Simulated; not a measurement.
The numbers below are computed, except where a source is named.
The technetium ion Tc4+, configuration [Kr] 4d3.

Level of theory: Dirac Kohn-Sham, PBE, spin-unpolarised, spherical densities, finite nucleus; open shells fill j = l - 1/2 first; Fermi nuclear charge, rms radius 4.4112 fm (a radial shooting solver on a logarithmic mesh with Libxc functionals).

Energy parts (eV):
total: -116540.573
kinetic: 121061.416
electron-nucleus: -279795.208
Hartree: 45651.045
exchange-correlation: -3457.826

Orbitals (lengths in bohr, moments of r in powers of bohr; <r^-3> diverges for s and p1/2):
orbital  occ.  eigenvalue (eV)     <r^2>  <r^-3>
1s1/2       2        -20904.96  0.001586       -
2s1/2       2        -3022.826   0.02632       -
2p1/2       2        -2791.113   0.01983       -
2p3/2       4        -2672.864   0.02119    2593
3s1/2       2        -565.5440    0.1974       -
3p1/2       2        -476.5066    0.1947       -
3p3/2       4        -456.7167    0.2047   440.1
3d3/2       4        -299.2781    0.1889   65.04
3d5/2       6        -295.4717    0.1921   61.86
4s1/2       2        -119.0189     1.231       -
4p1/2       2         -92.5371     1.439       -
4p3/2       4         -89.4354     1.507   69.24
4d3/2       3         -49.2697     2.397   6.760
4d5/2       0         -48.8824     2.431   6.417
5s1/2       0         -37.9804     6.652       -
5p1/2       0         -31.0176     8.342       -
5p3/2       0         -30.4458     8.626   12.87

The highest occupied level is 4d3/2 at -49.270 eV. Summed over all electrons, <r^2> = 22.25 bohr^2, which gives a Langevin (diamagnetic) susceptibility term of -17.6 x 10^-6 cm^3/mol. The electron density at the nucleus is 1.002e+05 e/bohr^3.

The calculation behind this took 0.15 s of wall time on one thread (processor not recorded).
